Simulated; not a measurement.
Problem. Charge is removed step by step from the 3s1/2 level of Ga3+, starting from [Ar] 3d10. Code: a radial shooting solver on a logarithmic mesh with Libxc functionals. Model: Dirac Kohn-Sham, PBEsol, spin-unpolarised, spherical densities, point nucleus. At the starting occupation the eigenvalue is -181.34 eV. Estimate the energy to remove one whole electron from this level, the eigenvalue at the end, and how far E(n) bends from a straight line.

Solution. Delta-SCF 193.91 eV; final eigenvalue -206.85 eV; the deviation from the straight line is -3.189 eV at 0.5 electron removed, the largest on the grid computed. Slater's transition state (half an electron removed) gives 193.82 eV. Integrating minus the eigenvalue over the occupation (Janak's theorem) gives 193.91 eV. The mean slope of the eigenvalue, de/dn, is 25.5 eV per electron.

Timing: 9 timed runs behind this needed 0.1 s of wall time each, on one thread (processor not recorded).
